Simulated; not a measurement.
Calculated with an electronic-structure code (gas phase, PBE0-D4/def2-TZVP geometries, no zero-point term in ΔE). CCSD(T)/CBS is the MP2 limit (def2-TZVPP, def2-QZVPP) plus CCSD(T) − MP2 in def2-TZVPP, frozen cores. This one scheme is used for every species. Functionals use def2-TZVPP. For Se outer-core shells are correlated without core-valence functions, which leaves a few kJ/mol of doubt a bond. Scalar relativity is left out up to krypton. One conformer a species, not always the lowest.

`[SiH3]C[SiH2][SeH]` + `BS` → `SB[SiH2][SeH]` + `C[SiH3]`  (formal exchange of groups at the Si–C bond)

CCSD(T)/CBS gives +3.9 kcal/mol.

Q: Another level gave +2.5 kcal/mol. Which?
A. revPBE/def2-TZVPP
B. r2SCAN/def2-TZVPP
C. HF/def2-TZVPP
D. ωB97X-V/def2-TZVPP

A: B. r2SCAN 2.5, HF/def2-TZVPP 4.9, ωB97X-V 3.7, revPBE 0.3 kcal/mol.

Largest T1 diagnostic among the species: 0.015.

From BLYP to BHLYP (50 % exact exchange), in def2-TZVPP and without D4, ΔE moves by +2.3 kcal/mol. Leaving LDA and LC-ωPBE aside and taking each functional with its dispersion term where it has one, the values, not all of them listed here, spread over 3.4 kcal/mol, from PBE-D4 to ωB97M-V. LDA lies +0.8 kcal/mol from PBE without D4. At CCSD(T), def2-SVP lies −1.3 kcal/mol from the extrapolated value and def2-TZVPP −0.0 kcal/mol.

CCSD(T)/CBS has its own doubt, a few kJ/mol and more with outer-core shells, so smaller differences from it don't rank the levels.

Wall times of runs on species here (5 to 12 atoms): PBE-D4/def2-TZVPP single point (4 runs), 0.66 to 2.3 s each; PBE0-D4/def2-TZVP vibrational analysis (4 runs), 8 s to 2.5 min each. They ran on 2 to 4 threads of various AMD EPYC, Arm Neoverse and Intel Xeon processors. The hosts were shared with other jobs. The program was a development build.
